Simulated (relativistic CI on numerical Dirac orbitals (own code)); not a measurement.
**Forbidden transitions in No82+**

Method of calculation: Dirac-Coulomb-Breit CI, separate exchange-only KLI orbitals for each configuration, model QED (radiative potential, 1s self-energy scaled to tabulated hydrogen-like ionisation energies), unscaled Slater integrals (own radial code, finite nucleus).

Configurations in the expansion (outside the closed core [Ne]): 3s2 3p6 3d2, 3s2 3p5 3d3, 3s 3p6 3d3, 3s2 3p6 3d 4s, 3s2 3p6 3d 4p, 3s2 3p6 3d 4d, 3s2 3p5 3d2 4s, 3s2 3p6 3d 4f, 3s2 3p5 3d2 4p, 3s2 3p6 4s2, 3s2 3p5 3d2 4d, 3p6 3d4, 3p5 3d5, 3p5 3d4 4s. Double excitations out of closed p, d and f shells are left out; levels of such configurations are missing from the list, as are those of other unlisted configurations, and high levels can miss mixing partners. These lack a partner that the ground configuration has and come out too high: 3s2 3p5 3d2 4p, 3s2 3p5 3d2 4d.

```tsv
λ vac (Å)	Lower	Upper	Type	A (s⁻¹)	log gf
7.2167	3s2 3p5 3d3 3I°_7 [40]	3s2 3p5 3d3 3I°_6 [105]	E2	9.42e+08	-4.02
7.2167	3s2 3p5 3d3 3I°_7 [40]	3s2 3p5 3d3 3I°_6 [105]	M1	2.40e+10	-2.61
7.2382	3s2 3p5 3d3 5G°_6 [38]	3s2 3p5 3d3 3G°_5 [100]	M1	1.94e+10	-2.78
7.2570	3s2 3p5 3d3 5G°_5 [37]	3s2 3p5 3d3 5G°_4 [98]	M1	1.02e+10	-3.14
7.2620	3s2 3p5 3d3 1G°_4 [51]	3s2 3p5 3d3 3G°_3 [107]	M1	1.53e+10	-3.07
7.2696	3s2 3p5 3d3 3P°_1 [44]	3s2 3p5 3d3 3P°_0 [102]	M1	8.35e+09	-4.18
7.2736	3s2 3p5 3d3 3D°_2 [45]	3s2 3p5 3d3 3P°_0 [102]	E2	4.26e+09	-4.47
7.2929	3s2 3p5 3d3 3G°_5 [41]	3s2 3p5 3d3 3G°_5 [100]	E2	1.22e+09	-3.97
7.2929	3s2 3p5 3d3 3G°_5 [41]	3s2 3p5 3d3 3G°_5 [100]	M1	5.64e+09	-3.31
7.3017	3s2 3p5 3d3 3H°_6 [48]	3s2 3p5 3d3 3I°_6 [105]	E2	1.42e+09	-3.83
7.3017	3s2 3p5 3d3 3H°_6 [48]	3s2 3p5 3d3 3I°_6 [105]	M1	1.25e+10	-2.89
7.3322	3s2 3p5 3d3 3G°_5 [41]	3s2 3p5 3d3 5G°_4 [98]	M1	8.84e+09	-3.19
7.3494	3s2 3p5 3d3 3D°_1 [52]	3s2 3p5 3d3 3P°_0 [102]	M1	1.70e+10	-3.86
7.3610	3s2 3p5 3d3 3F°_4 [47]	3s2 3p5 3d3 3G°_5 [100]	M1	2.00e+09	-3.75
7.3613	3s2 3p5 3d3 3H°_6 [48]	3s2 3p5 3d3 3G°_5 [100]	M1	2.15e+09	-3.72
7.4011	3s2 3p5 3d3 3F°_4 [47]	3s2 3p5 3d3 5G°_4 [98]	M1	3.89e+09	-3.54
7.4332	3s2 3p5 3d3 3G°_3 [55]	3s2 3p5 3d3 3P°_2 [101]	M1	6.66e+09	-3.56
7.4662	3s2 3p5 3d3 1H°_5 [57]	3s2 3p5 3d3 3I°_6 [105]	E2	1.26e+09	-3.86
7.4662	3s2 3p5 3d3 1H°_5 [57]	3s2 3p5 3d3 3I°_6 [105]	M1	4.01e+09	-3.36
7.5003	3s2 3p5 3d3 1D°_2 [58]	3s2 3p5 3d3 3P°_2 [101]	M1	9.59e+09	-3.39
7.5285	3s2 3p5 3d3 1H°_5 [57]	3s2 3p5 3d3 3G°_5 [100]	M1	5.22e+09	-3.31
7.5354	3s2 3p5 3d3 3F°_4 [56]	3s2 3p5 3d3 5G°_4 [98]	M1	3.17e+09	-3.61
7.5558	3s2 3p5 3d3 3F°_4 [77]	3s2 3p5 3d3 3F°_4 [128]	M1	1.37e+10	-2.98
7.5969	3s2 3p5 3d3 3S°_1 [63]	3s2 3p5 3d3 3P°_0 [102]	M1	1.33e+10	-3.94
7.6052	3s2 3p5 3d3 3S°_1 [63]	3s2 3p5 3d3 3P°_2 [101]	M1	6.63e+09	-3.54
7.6499	3s2 3p5 3d3 1G°_4 [65]	3s2 3p5 3d3 3G°_5 [100]	M1	3.66e+09	-3.45
7.6610	3s2 3p5 3d3 3F°_3 [62]	3s2 3p5 3d3 5G°_4 [98]	M1	4.45e+09	-3.45
33.519	3s2 3p6 3d2 3P_1 [6]	3s2 3p6 3d2 1S_0 [13]	M1	5.07e+08	-4.07
34.654	3s2 3p6 3d2 3F_3 [3]	3s2 3p6 3d2 1D_2 [12]	M1	5.61e+07	-4.30
35.707	3s2 3p6 3d2 3F_2 [1]	3s2 3p6 3d2 3P_2 [4]	M1	1.50e+08	-3.84
36.140	3s2 3p6 3d2 3F_3 [3]	3s2 3p6 3d2 3F_4 [11]	M1	3.20e+08	-3.25
36.269	3s2 3p6 3d2 3P_2 [4]	3s2 3p6 3d2 1D_2 [12]	M1	2.61e+08	-3.59
36.523	3s2 3p5 3d3 5G°_5 [37]	3s2 3p5 3d3 3H°_6 [70]	M1	2.61e+08	-3.17
36.969	3s2 3p5 3d3 3H°_6 [17]	3s2 3p5 3d3 3I°_7 [40]	M1	1.20e+08	-3.43
37.033	3s2 3p5 3d3 5G°_6 [38]	3s2 3p5 3d3 3H°_6 [70]	M1	2.43e+08	-3.19
37.214	3s2 3p5 3d3 5F°_3 [14]	3s2 3p5 3d3 5F°_4 [36]	M1	3.30e+08	-3.21
37.281	3s2 3p6 3d2 3P_1 [6]	3s2 3p6 3d2 1D_2 [12]	M1	1.15e+08	-3.92
37.424	3s2 3p6 3d2 3F_2 [1]	3s2 3p6 3d2 3F_3 [3]	M1	3.30e+08	-3.31
37.586	3s2 3p5 3d3 1H°_5 [28]	3s2 3p5 3d3 3H°_6 [48]	M1	8.25e+07	-3.64
37.948	3s2 3p5 3d3 3H°_6 [17]	3s2 3p5 3d3 5G°_6 [38]	M1	2.09e+08	-3.23
38.179	3s2 3p5 3d3 3G°_5 [19]	3s2 3p5 3d3 5G°_6 [38]	M1	6.75e+07	-3.72
38.432	3s2 3p6 3d2 1G_4 [5]	3s2 3p6 3d2 3F_4 [11]	M1	1.02e+08	-3.69
39.041	3s2 3p6 3d2 3P_0 [2]	3s2 3p6 3d2 3P_1 [6]	M1	1.87e+08	-3.89
40.042	3s2 3p5 3d3 3F°_3 [9]	3s2 3p5 3d3 5G°_4 [15]	M1	2.45e+08	-3.28
41.161	3s2 3p5 3d3 1H°_5 [28]	3s2 3p5 3d3 5G°_6 [38]	M1	5.50e+07	-3.74
```

Terms are leading LS components. Brackets give the number of a level in order of energy, since labels repeat. The list gives strong lines, with weight on those to low levels, among the lowest 200 of 1552 levels, so that lines to higher ones, which can be the strongest, are missing. Levels whose partners in the same complex of configurations lie outside the list can be far off, and so can their lines. Rates are taken at the computed energies, electric ones in the length gauge.

At this charge energies of transitions that change n are usually good to better than 1 %, and those within a shell (Δn = 0) to a few per cent.

LS names give the leading component of a level, which can be under half, so a name can repeat, a term be missing and a line seem to break the LS rules.

The run behind this took 0.69 s of wall time on one thread of Intel Xeon 6975P-C (Granite Rapids). The host was shared with other jobs.
